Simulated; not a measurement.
# Nudged elastic band run: CH$_{8}$O$_{2}$Si

Input:

```yaml
crystal:
  periodic: [false, false, false]
  atoms:
    - { symbol: Si, position_ang: [-0.489159, 0.099867, -0.195721] }
    - { symbol: H, position_ang: [0.70973, 0.263282, -1.103646] }
    - { symbol: O, position_ang: [-0.42969, -1.456406, 0.469248] }
    - { symbol: C, position_ang: [0.650485, -1.873721, 1.268838] }
    - { symbol: H, position_ang: [-1.782758, 0.107627, -0.942549] }
    - { symbol: H, position_ang: [-0.423126, 1.103269, 0.92568] }
    - { symbol: H, position_ang: [0.229825, 2.897237, -1.228482] }
    - { symbol: O, position_ang: [-0.678384, 2.573812, -1.380076] }
    - { symbol: H, position_ang: [1.622428, -1.861537, 0.71766] }
    - { symbol: H, position_ang: [0.779743, -1.242471, 2.18191] }
    - { symbol: H, position_ang: [0.467894, -2.916232, 1.605402] }
    - { symbol: H, position_ang: [-0.656987, 2.305272, -2.318066] }
basis:
  gaussian: { orbitals: def2-SVP }
hamiltonian:
  xc: pbe
  dispersion: d4
neb:
  order_check: false
  images: 5
  f_tol: 0.05
  max_iterations: 60
  final_atoms:
    - { symbol: Si, position_ang: [-1.42627377, 0.35540969, 0.10698264] }
    - { symbol: H, position_ang: [2.53701853, 1.37754774, -1.14985963] }
    - { symbol: O, position_ang: [-0.70465236, -1.14978056, 0.22066292] }
    - { symbol: C, position_ang: [0.57272935, -1.36690027, 0.79503209] }
    - { symbol: H, position_ang: [-2.82197208, 0.05111047, -0.34641126] }
    - { symbol: H, position_ang: [-1.36161777, 1.07723148, 1.42064789] }
    - { symbol: H, position_ang: [1.77434095, 1.44053971, -1.05489166] }
    - { symbol: O, position_ang: [-0.64711791, 1.39687383, -0.96180375] }
    - { symbol: H, position_ang: [1.39301152, -1.03061056, 0.1218617] }
    - { symbol: H, position_ang: [0.69324752, -0.8375878, 1.76925707] }
    - { symbol: H, position_ang: [0.69908111, -2.45382042, 0.97819839] }
    - { symbol: H, position_ang: [-0.70779411, 1.1399857, -1.89947839] }
  initial_path:
    images:
      - { positions_ang: [[-0.489159, 0.099867, -0.195721], [0.70973, 0.263282, -1.103646], [-0.42969, -1.456406, 0.469248], [0.650485, -1.873721, 1.268838], [-1.782758, 0.107627, -0.942549], [-0.423126, 1.103269, 0.92568], [0.229825, 2.897237, -1.228482], [-0.678384, 2.573812, -1.380076], [1.622428, -1.861537, 0.71766], [0.779743, -1.242471, 2.18191], [0.467894, -2.916232, 1.605402], [-0.656987, 2.305272, -2.318066]] }
      - { positions_ang: [[-0.60545895, 0.25875461, -0.0893427], [0.79017642, 0.54822438, -0.75564198], [-0.44023027, -1.29832308, 0.41675218], [0.65686268, -1.77972931, 1.12946702], [-1.92090795, 0.1837316, -0.74555472], [-0.58813257, 1.22525755, 1.04148733], [0.43931976, 2.40515671, -1.14801901], [-0.52858164, 2.17974408, -1.47655984], [1.61044408, -1.60670865, 0.65144343], [0.72981014, -1.34830892, 2.10229053], [0.53944973, -2.82179599, 1.24520064], [-0.68275041, 2.05399602, -2.37132489]] }
      - { positions_ang: [[-0.7217589, 0.41764222, 0.0170356], [0.87062283, 0.83316676, -0.40763796], [-0.45077054, -1.14024016, 0.36425637], [0.66324036, -1.68573761, 0.99009605], [-2.0590579, 0.25983621, -0.54856044], [-0.75313914, 1.3472461, 1.15729466], [0.64881451, 1.91307642, -1.06755602], [-0.37877927, 1.78567615, -1.57304368], [1.59846015, -1.35188031, 0.58522685], [0.67987728, -1.45414683, 2.02267106], [0.61100545, -2.72735997, 0.88499929], [-0.70851383, 1.80272004, -2.42458378]] }
      - { positions_ang: [[-0.83805885, 0.57652983, 0.1234139], [0.95106925, 1.11810913, -0.05963394], [-0.46131081, -0.98215725, 0.31176055], [0.66961803, -1.59174592, 0.85072507], [-2.19720785, 0.33594081, -0.35156616], [-0.9181457, 1.46923465, 1.273102], [0.85830927, 1.42099613, -0.98709302], [-0.22897691, 1.39160823, -1.66952751], [1.58647623, -1.09705196, 0.51901028], [0.62994442, -1.55998475, 1.94305158], [0.68256118, -2.63292396, 0.52479793], [-0.73427724, 1.55144406, -2.47784267]] }
      - { positions_ang: [[-1.03413049, 0.50282312, 0.11793681], [1.47971901, 1.20458867, -0.42304251], [-0.54242466, -1.03803168, 0.28139467], [0.6373218, -1.51679737, 0.83216075], [-2.40546259, 0.24099736, -0.34984786], [-1.06596972, 1.33856692, 1.32228396], [1.16365316, 1.42751066, -1.00969257], [-0.36835724, 1.39336343, -1.43361959], [1.52198799, -1.07490483, 0.38662742], [0.65104545, -1.31918577, 1.88512008], [0.68806782, -2.57322278, 0.67593142], [-0.72544953, 1.41429127, -2.28505458]] }
      - { positions_ang: [[-1.23020213, 0.4291164, 0.11245972], [2.00836877, 1.2910682, -0.78645107], [-0.62353851, -1.09390612, 0.25102879], [0.60502558, -1.44184882, 0.81359642], [-2.61371733, 0.14605392, -0.34812956], [-1.21379375, 1.2078992, 1.37146592], [1.46899706, 1.43402518, -1.03229212], [-0.50773757, 1.39511863, -1.19771167], [1.45749976, -1.0527577, 0.25424456], [0.67214649, -1.07838678, 1.82718858], [0.69357447, -2.5135216, 0.8270649], [-0.71662182, 1.27713848, -2.09226648]] }
      - { positions_ang: [[-1.42627377, 0.35540969, 0.10698264], [2.53701853, 1.37754774, -1.14985963], [-0.70465236, -1.14978056, 0.22066292], [0.57272935, -1.36690027, 0.79503209], [-2.82197208, 0.05111047, -0.34641126], [-1.36161777, 1.07723148, 1.42064789], [1.77434095, 1.44053971, -1.05489166], [-0.64711791, 1.39687383, -0.96180375], [1.39301152, -1.03061056, 0.1218617], [0.69324752, -0.8375878, 1.76925707], [0.69908111, -2.45382042, 0.97819839], [-0.70779411, 1.1399857, -1.89947839]] }
```

Command:

```bash
$ dft run input.yaml --threads 2 --pin off --max-ram 3072MiB --backend cpu --events-out ev --progress --plain --runs-dir out
```

Output, in part (warnings, iteration lines, the closing report on the highest movable image, with atoms numbered from 0):

```
NEB end point (image 0): max|allowed force component| = 2.346e-2 eV/Å (the criterion of neb.relax_end_points is 1.000e-2)
NEB end point (image 6): max|allowed force component| = 1.134e-2 eV/Å (the criterion of neb.relax_end_points is 1.000e-2)
NEB iter   1: max|band force component| = 8.462e0 eV/Å  barrier→ = 2.1530 eV  barrier← = 2.8743 eV  Δτ_max = 0.2000 Å  (188 SCF iters)
NEB iter   2: max|band force component| = 2.335e0 eV/Å  barrier→ = 1.2455 eV  barrier← = 1.9668 eV  Δτ_max = 0.2000 Å  (156 SCF iters)
NEB iter   3: max|band force component| = 3.530e0 eV/Å  barrier→ = 1.0566 eV  barrier← = 1.7779 eV  Δτ_max = 0.0998 Å  (152 SCF iters)
NEB iter   4: max|band force component| = 1.054e0 eV/Å  barrier→ = 0.9317 eV  barrier← = 1.6531 eV  Δτ_max = 0.1533 Å  (143 SCF iters)
NEB iter   5: max|band force component| = 1.611e0 eV/Å  barrier→ = 0.7970 eV  barrier← = 1.5183 eV  Δτ_max = 0.0792 Å  (141 SCF iters)
NEB iter   6: max|band force component| = 1.031e0 eV/Å  barrier→ = 0.7291 eV  barrier← = 1.4504 eV  CI = image 3  Δτ_max = 0.1583 Å  (141 SCF iters)
NEB iter   7: max|band force component| = 1.035e0 eV/Å  barrier→ = 1.1095 eV  barrier← = 1.8309 eV  CI = image 3  Δτ_max = 0.1574 Å  (147 SCF iters)
NEB iter   8: max|band force component| = 7.560e-1 eV/Å  barrier→ = 1.2718 eV  barrier← = 1.9932 eV  CI = image 3  Δτ_max = 0.0709 Å  (146 SCF iters)
NEB iter   9: max|band force component| = 2.455e-1 eV/Å  barrier→ = 1.2249 eV  barrier← = 1.9462 eV  CI = image 3  Δτ_max = 0.0591 Å  (145 SCF iters)
NEB iter  10: max|band force component| = 2.195e-1 eV/Å  barrier→ = 1.2036 eV  barrier← = 1.9249 eV  CI = image 3  Δτ_max = 0.1307 Å  (145 SCF iters)
NEB iter  11: max|band force component| = 2.442e-1 eV/Å  barrier→ = 1.1932 eV  barrier← = 1.9146 eV  CI = image 3  Δτ_max = 0.0397 Å  (142 SCF iters)
NEB iter  12: max|band force component| = 1.726e-1 eV/Å  barrier→ = 1.1877 eV  barrier← = 1.9090 eV  CI = image 3  Δτ_max = 0.0401 Å  (145 SCF iters)
NEB iter  13: max|band force component| = 7.992e-2 eV/Å  barrier→ = 1.1851 eV  barrier← = 1.9065 eV  CI = image 3  Δτ_max = 0.0423 Å  (146 SCF iters)
NEB iter  14: max|band force component| = 7.345e-2 eV/Å  barrier→ = 1.1821 eV  barrier← = 1.9035 eV  CI = image 3  Δτ_max = 0.0456 Å  (144 SCF iters)
NEB iter  15: max|band force component| = 7.718e-2 eV/Å  barrier→ = 1.1795 eV  barrier← = 1.9008 eV  CI = image 3  Δτ_max = 0.0229 Å  (143 SCF iters)
NEB iter  16: max|band force component| = 7.533e-2 eV/Å  barrier→ = 1.1781 eV  barrier← = 1.8994 eV  CI = image 3  Δτ_max = 0.0228 Å  (146 SCF iters)
NEB iter  17: max|band force component| = 4.917e-2 eV/Å  barrier→ = 1.1766 eV  barrier← = 1.8979 eV  CI = image 3  Δτ_max = 0.0228 Å  (144 SCF iters)
NEB iter  18: max|band force component| = 6.828e-2 eV/Å  barrier→ = 1.1753 eV  barrier← = 1.8966 eV  CI = image 3  Δτ_max = 0.0457 Å  (30 SCF iters)
NEB iter  19: max|band force component| = 7.825e-2 eV/Å  barrier→ = 1.1739 eV  barrier← = 1.8952 eV  CI = image 3  Δτ_max = 0.0229 Å  (140 SCF iters)
NEB iter  20: max|band force component| = 3.369e-2 eV/Å  barrier→ = 1.1725 eV  barrier← = 1.8938 eV  CI = image 3  Δτ_max = 0.0229 Å  (143 SCF iters)
NEB iter  21: max|band force component| = 4.997e-2 eV/Å  barrier→ = 1.1718 eV  barrier← = 1.8931 eV  CI = image 3  Δτ_max = 0.0229 Å  (30 SCF iters)
NEB iter  22: max|band force component| = 7.200e-2 eV/Å  barrier→ = 1.1713 eV  barrier← = 1.8926 eV  CI = image 3  Δτ_max = 0.0457 Å  (30 SCF iters)
NEB iter  23: max|band force component| = 3.650e-2 eV/Å  barrier→ = 1.1709 eV  barrier← = 1.8922 eV  CI = image 3  Δτ_max = 0.0000 Å  (274 SCF iters)
Total energy: -13121.56165061 eV, -482.2084965458 hartree
Atom 0 at    -0.801885     0.586254     0.004487 Å, force     0.001421     0.001415    -0.001973 eV/Å
Atom 1 at     0.993835     0.818642    -0.128030 Å, force     0.000191     0.007363    -0.006721 eV/Å
Atom 2 at    -0.484758    -1.049424     0.285298 Å, force    -0.000739     0.002398     0.004118 eV/Å
Atom 3 at     0.682542    -1.580566     0.873197 Å, force    -0.001325     0.000481    -0.004447 eV/Å
Atom 4 at    -2.190724     0.375934    -0.543668 Å, force     0.000920     0.002518     0.000360 eV/Å
Atom 5 at    -0.889116     1.496294     1.194423 Å, force    -0.003849     0.003481     0.001349 eV/Å
Atom 6 at     0.621182     1.396781    -0.995136 Å, force    -0.005311     0.001919    -0.003276 eV/Å
Atom 7 at    -0.382761     1.784360    -1.462809 Å, force     0.007986    -0.015332     0.012859 eV/Å
Atom 8 at     1.604428    -1.060452     0.518792 Å, force     0.001252     0.001023     0.002101 eV/Å
Atom 9 at     0.656953    -1.498568     1.983746 Å, force    -0.003132    -0.002031    -0.001327 eV/Å
Atom 10 at     0.759019    -2.655859     0.608390 Å, force     0.002254    -0.002131    -0.002263 eV/Å
Atom 11 at    -0.568716     1.386602    -2.338492 Å, force     0.000333    -0.001104    -0.000781 eV/Å
Dipole moment:     0.206491    -0.029591    -0.318566 e Å
```

The run converged. The band force fell under the threshold earlier too, but the program's further tests of the path sent the band on. Neighbouring images differ by up to 1.5 eV, so the band resolves the path poorly. A vibrational analysis at the climbing image gives one clearly imaginary mode, 1070i cm⁻¹: a first-order saddle point. The orbitals stay closed-shell, which can raise the energy where a bond breaks towards radicals; this wasn't checked here.

Final band (atoms are numbered from 1 in the order of the input):

```csv
image,path coordinate (Å),energy (eV),Si1–H2 (Å),H7–O8 (Å),Si1–O8 (Å)
0,0.00,0.00,1.51,0.98,2.75
1,1.19,0.04,1.51,0.98,2.77
2,2.37,0.30,1.53,0.98,2.62
3,3.56,1.17,1.82,1.17,1.94
4,4.69,-0.36,2.70,1.91,1.70
5,5.82,-0.68,3.65,2.28,1.68
6,6.96,-0.72,4.28,2.42,1.68
```

The run took 2.9 min on 2 threads of AMD EPYC 7R13 Processor (Zen 3), with other jobs on the host, peak memory 0.16 GiB.
